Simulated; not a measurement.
Consider the hydrogenolysis of the Si–N bond: `C[SiH](N)[GeH3]` + H₂ → `C[SiH2][GeH3]` + NH₃.

Program: an electronic-structure code. Geometries: PBE0-D4/def2-TZVP. ΔE: electronic, gas phase. CCSD(T)/CBS is the MP2 limit (def2-TZVPP, def2-QZVPP) plus CCSD(T) − MP2 in def2-TZVPP, frozen cores. This one scheme is used for every species. Functionals use def2-TZVPP. For Ge outer-core shells are correlated without core-valence functions, which leaves a few kJ/mol of doubt a bond. Scalar relativity is left out up to krypton. One conformer a species, not always the lowest.

Is it downhill or uphill in electronic energy at CCSD(T)/CBS, and by how much? (Estimate.)

Computed: Uphill: ΔE = +23.7 kJ/mol.

What do these levels give: r2SCAN-D4, PBE0-D4, r2SCANh-D4, r2SCAN0, BHLYP, RPA@PBE/def2-TZVPP, MP2/def2-SVP, MP2/def2-TZVPP, CCSD/def2-TZVPP, HF/def2-QZVPP, MP2/def2-QZVPP, HF/CBS(def2)? (Best estimate.)

The program gave: r2SCAN-D4 26.5, PBE0-D4 19.9, r2SCANh-D4 25.4, r2SCAN0 22.0, BHLYP 15.2, RPA@PBE/def2-TZVPP 17.7, MP2/def2-SVP 14.2, MP2/def2-TZVPP 27.7, CCSD/def2-TZVPP 17.3, HF/def2-QZVPP 8.5, MP2/def2-QZVPP 29.7, HF/CBS(def2) 8.6 kJ/mol.

What do rigid-rotor, harmonic-oscillator terms from PBE0-D4/def2-TZVP frequencies (298.15 K, 1 bar) make of the CCSD(T)/CBS value? (An estimate is asked.)

The calculation gave: ΔZPE = +16.8 kJ/mol, ΔH = +37.0 kJ/mol, ΔS = 25 J/(mol·K), ΔG = +29.6 kJ/mol.

Largest T1 diagnostic among the species: 0.011.

In def2-TZVPP, CCSD(T) changes the Hartree–Fock value by +12.4 kJ/mol (the triples alone add +3.2 kJ/mol) and MP2 changes it by +19.7 kJ/mol. Leaving LDA and LC-ωPBE aside and taking each functional with its dispersion term where it has one, the values, not all of them listed here, spread over 7.2 kJ/mol, from B97M-V to BLYP-D4. LDA lies +8.6 kJ/mol from PBE without D4. The D4 term adds +8.9 kJ/mol with B3LYP and +4.9 kJ/mol with PBE0; it sums over pairs of atoms, weighted by their polarisabilities, and B3LYP, whose exchange is more repulsive, gets the larger term.

B3LYP here is the variant with VWN-RPA as its local correlation; programs differ in this.

Wall times of runs on species here (2 to 13 atoms): BLYP-D4/def2-TZVPP single point (4 runs), 0.1 to 2.2 s each on 2 to 4 threads; CCSD(T)/def2-SVP single point (4 runs), 0.1 to 8 s each on 2 to 4 threads; r2SCANh-D4/def2-TZVPP single point (4 runs), 0.2 to 5.5 s each on 2 to 4 threads; CCSD(T)/def2-QZVPP single point (2 runs), 0.15 to 10 s each on 2 threads; MP2/def2-QZVPP single point (2 runs), 14 to 26 s each on 4 threads; PBE0-D4/def2-TZVP vibrational analysis (4 runs), 0.15 s to 2.9 min each on 2 to 4 threads. They ran on various AMD EPYC and Arm Neoverse processors (where recorded). Some hosts were shared with other jobs. The program was a development build.
